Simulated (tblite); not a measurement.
Compound: C4H8BNSi.
Atom-mapped SMILES: `[CH:1]#[C:2][CH2:3][BH2-:4][N+:5]#[C:6][SiH3:7]` (hydrogens: H8 on C1; H9, H10 on C3; H11, H12 on B4; H13, H14, H15 on Si7)
Bond orders are those of one Lewis drawing.

Computed with GFN2-xTB (tblite), gas phase: L-BFGS steps from a force-field or distance-geometry start until the largest atomic force falls under 0.01 eV/Å.

Step 12: E = -501.3153 eV
```
atom  x, y, z in Å  |  force x, y, z in eV/Å
C1     -2.0285   -1.3159    1.1081   -0.002   0.009   0.007
C2     -1.9949   -0.2373    0.5858    0.032   0.051  -0.013
C3     -1.8639    1.0172   -0.1083    0.044  -0.026  -0.105
B4     -0.8700    0.8593   -1.4368   -0.006  -0.001  -0.003
N5      0.4092    0.3613   -0.9812    0.055  -0.026   0.063
C6      1.4033   -0.0813   -0.5930    0.030   0.005   0.017
Si7     3.0394   -0.7440   -0.0021    0.002   0.006  -0.011
H8     -2.0927   -2.2528    1.5756   -0.020   0.015   0.021
H9     -1.4916    1.7876    0.5758   -0.017  -0.109  -0.046
H10    -2.8446    1.3347   -0.4751    0.066  -0.024   0.070
H11    -0.6578    1.9078   -1.9614   -0.021   0.043   0.017
H12    -1.2686    0.0320   -2.1980   -0.055   0.011  -0.012
H13     2.7973   -2.0209    0.6661   -0.045   0.041  -0.013
H14     3.8826   -0.9100   -1.1877   -0.047   0.020   0.013
H15     3.5764    0.2705    0.9047   -0.015  -0.015  -0.006
```

Step 13: E = -501.3168 eV
```
atom  x, y, z in Å  |  force x, y, z in eV/Å
C1     -2.0297   -1.3157    1.1111    0.003   0.013  -0.004
C2     -1.9904   -0.2408    0.5819    0.008   0.050   0.019
C3     -1.8616    1.0150   -0.1093    0.053  -0.018  -0.097
B4     -0.8700    0.8594   -1.4356    0.043  -0.005  -0.054
N5      0.4095    0.3589   -0.9788    0.092  -0.027   0.057
C6      1.4065   -0.0812   -0.5938   -0.083   0.049  -0.014
Si7     3.0397   -0.7435   -0.0015    0.012  -0.001  -0.002
H8     -2.0945   -2.2524    1.5783   -0.018   0.005   0.025
H9     -1.4908    1.7852    0.5746    0.005  -0.101  -0.019
H10    -2.8413    1.3347   -0.4728    0.019  -0.029   0.049
H11    -0.6562    1.9083   -1.9622   -0.018   0.020   0.038
H12    -1.2679    0.0337   -2.2005   -0.050   0.015   0.003
H13     2.7899   -2.0185    0.6664   -0.033   0.030  -0.010
H14     3.8772   -0.9062   -1.1905   -0.027   0.010   0.008
H15     3.5750    0.2710    0.9053   -0.005  -0.010   0.002
```

Step 14: E = -501.3180 eV
```
atom  x, y, z in Å  |  force x, y, z in eV/Å
C1     -2.0305   -1.3151    1.1133    0.007   0.008  -0.009
C2     -1.9870   -0.2425    0.5799   -0.005   0.025   0.030
C3     -1.8587    1.0125   -0.1119    0.043  -0.014  -0.059
B4     -0.8690    0.8592   -1.4359    0.071  -0.008  -0.085
N5      0.4102    0.3572   -0.9767    0.070  -0.009   0.026
C6      1.4088   -0.0809   -0.5941   -0.119   0.061  -0.019
Si7     3.0399   -0.7429   -0.0011    0.012  -0.002   0.007
H8     -2.0962   -2.2516    1.5806   -0.018   0.005   0.027
H9     -1.4901    1.7810    0.5733    0.038  -0.069   0.006
H10    -2.8382    1.3340   -0.4699   -0.025  -0.028   0.015
H11    -0.6548    1.9092   -1.9622   -0.014   0.004   0.048
H12    -1.2680    0.0352   -2.2025   -0.038   0.016   0.009
H13     2.7832   -2.0157    0.6664   -0.025   0.011  -0.003
H14     3.8721   -0.9028   -1.1925   -0.003   0.001  -0.006
H15     3.5738    0.2711    0.9057    0.007  -0.001   0.012
```

Step 15: E = -501.3190 eV
```
atom  x, y, z in Å  |  force x, y, z in eV/Å
C1     -2.0312   -1.3145    1.1150    0.009   0.001  -0.010
C2     -1.9847   -0.2431    0.5796   -0.006  -0.009   0.021
C3     -1.8554    1.0099   -0.1150    0.019  -0.011  -0.010
B4     -0.8670    0.8590   -1.4378    0.060  -0.008  -0.081
N5      0.4111    0.3566   -0.9755    0.016   0.016  -0.017
C6      1.4099   -0.0803   -0.5942   -0.081   0.045   0.001
Si7     3.0398   -0.7422   -0.0007    0.002   0.003   0.011
H8     -2.0979   -2.2508    1.5830   -0.018   0.011   0.028
H9     -1.4889    1.7756    0.5727    0.067  -0.030   0.017
H10    -2.8359    1.3327   -0.4670   -0.047  -0.026  -0.015
H11    -0.6530    1.9102   -1.9616   -0.008   0.002   0.044
H12    -1.2685    0.0365   -2.2043   -0.026   0.012   0.002
H13     2.7769   -2.0129    0.6664   -0.018  -0.007   0.004
H14     3.8675   -0.8998   -1.1942    0.015  -0.007  -0.017
H15     3.5729    0.2710    0.9063    0.016   0.007   0.021
```

Problem. Estimate the geometry and energy of step 16. (The exact step hangs on the optimiser's Hessian estimate; all steps are aligned on step 15, rigid shifts and turns removed.)

Solution. E = -501.3197 eV, largest force 0.080 eV/Å
```
atom  x, y, z in Å  |  force x, y, z in eV/Å
C1     -2.0315   -1.3143    1.1163    0.009  -0.006  -0.008
C2     -1.9833   -0.2433    0.5801   -0.001  -0.031   0.004
C3     -1.8528    1.0078   -0.1175   -0.006  -0.008   0.024
B4     -0.8645    0.8587   -1.4407    0.019  -0.003  -0.046
N5      0.4115    0.3568   -0.9756   -0.027   0.032  -0.050
C6      1.4098   -0.0793   -0.5940   -0.018   0.020   0.027
Si7     3.0395   -0.7415   -0.0004   -0.009   0.009   0.008
H8     -2.0995   -2.2501    1.5853   -0.018   0.016   0.029
H9     -1.4867    1.7709    0.5728    0.079  -0.005   0.012
H10    -2.8348    1.3310   -0.4651   -0.039  -0.023  -0.030
H11    -0.6513    1.9109   -1.9605   -0.004   0.014   0.029
H12    -1.2690    0.0376   -2.2058   -0.018   0.004  -0.013
H13     2.7716   -2.0108    0.6664   -0.012  -0.016   0.006
H14     3.8641   -0.8974   -1.1959    0.023  -0.012  -0.016
H15     3.5725    0.2710    0.9071    0.020   0.009   0.023
```

The energy changes by -0.0007 eV. The first-order estimate −F·Δx gives -0.0010 eV and the mean of the old and new forces, exact on a quadratic surface, -0.0007 eV. The step makes an angle of 63° with the force vector and moves no atom by more than 0.006 Å.

The cost below is that of the whole relaxation. Time: 0.48 s. Hardware: one thread of an Arm Neoverse V1 (shared host).
